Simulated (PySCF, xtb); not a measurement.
Al(F)2(Cl)(SH2) (AlClF₂H₂S), SMILES S.[F][Al]([F])[Cl] (of its parts, which are bonded in the computed structure), neutral, multiplicity 1.

Harmonic wavenumbers (cm⁻¹) from GFN2-xTB in xtb 6.7.1 at its own minimum, in rising order: 64, 102, 115, 150, 187, 192, 271, 402, 423, 488, 747, 801, 1120, 2407, 2412.

Question: What does PBE0-D3(BJ)/def2-SVP (PySCF 2.14.0) give at its own minimum? (An estimate is asked for; the answer gives what the named calculation found.)

Answer: 59, 98, 113, 184, 206, 228, 317, 455, 469, 534, 813, 938, 1176, 2700, 2722. Paired by order, the mean absolute difference is 77 cm⁻¹ and the zero-point energies are 14.1 and 15.7 kcal/mol.
